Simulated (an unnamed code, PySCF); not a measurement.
Al(F)3(OH2) (AlF3H2O), SMILES O.[Al]([F])([F])[F] (of its parts, which are bonded in the computed structure), neutral, multiplicity 1.

The structure is a stationary point at PBE-D3(BJ)/def2-SVP.

Vertical ionisation energy (IE) and electron affinity (EA) in eV. Rows of orbital energies are one-electron estimates. Where ΔSCF, EOM or ADC give a negative EA the extra electron is unbound and the value depends on the basis.

```
level                                                                        IE     EA
------------------------------------------------------------------------  -----  -----
−ε(HOMO), −ε(LUMO), PBE0/def2-TZVP (PySCF)                                10.73   0.91
ΔSCF, CAM-B3LYP/def2-SVPD (unnamed code), final states of multiplicity 2 and 2  13.89  -0.15
```

**Question.** What vertical singlet–triplet gap does ΔSCF give with CAM-B3LYP/def2-SVPD (unnamed code)? (The exact figures need the calculation; the answer reports its results.)

**Answer.** 8.97 eV (triplet above singlet where positive).
